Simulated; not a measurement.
The numbers below are computed, except where a source is named.
Species: Zn3+. Configuration: [Ar] 3d8.75 4p0.25 (fractional occupations, a model configuration). Code: a radial shooting solver on a logarithmic mesh with Libxc functionals. Model: scalar-relativistic Kohn-Sham, SCAN, spin-polarised, spherical densities, finite nucleus; open shells are filled with parallel spins first; meta-GGA in the generalised Kohn-Sham scheme; Fermi nuclear charge, rms radius 3.9283 fm.

Normalised radial functions P(r) = r R(r), r in bohr:

r           3s up  3s down   3d up
0.002501   0.0970   0.0967  0.0000
0.003256   0.1226   0.1222  0.0000
0.004274   0.1549   0.1544  0.0000
0.005566   0.1923   0.1917  0.0001
0.007306   0.2372   0.2364  0.0001
0.009513   0.2855   0.2846  0.0003
0.01239    0.3355   0.3344  0.0006
0.01626    0.3824   0.3812  0.0012
0.02117    0.4134   0.4121  0.0026
0.02779    0.4147   0.4134  0.0054
0.03618    0.3670   0.3658  0.0111
0.04712    0.2513   0.2505  0.0219
0.06185    0.0488   0.0486  0.0433
0.08053   -0.2170  -0.2164  0.0809
0.1057    -0.5076  -0.5060  0.1474
0.1376    -0.7039  -0.7015  0.2504
0.1792    -0.6854  -0.6828  0.3992
0.2352    -0.3476  -0.3457  0.5970
0.3063     0.2529   0.2529  0.8106
0.4021     0.9222   0.9212  1.0000
0.5236     1.3217   1.3197  1.0947
0.6817     1.2960   1.2954  1.0597
0.8948     0.9239   0.9254  0.8962
1.165      0.4869   0.4896  0.6665
1.529      0.1775   0.1792  0.4183
1.991      0.0435   0.0441  0.2191
2.593      0.0063   0.0064  0.0890
3.404      0.0004   0.0004  0.0246
4.432      0.0000   0.0000  0.0044
5.818      0.0000   0.0000  0.0004
7.575      0.0000   0.0000  0.0000

3s up: eigenvalue -179.33 eV, 2 radial nodes at r = 0.0652, 0.277 bohr, <r> = 0.675 bohr, 90 % of the charge inside 1.01 bohr. 3s down: eigenvalue -177.27 eV, 2 radial nodes at r = 0.0652, 0.276 bohr, <r> = 0.676 bohr, 90 % of the charge inside 1.01 bohr. 3d up: eigenvalue -54.408 eV, 0 radial nodes, <r> = 0.804 bohr, 90 % of the charge inside 1.36 bohr.

Empty levels of this run are not shown, since the potential may be unsettled where no density lies.

Run time: the calculation behind this needed 0.21 s of wall time on one thread (processor not recorded).
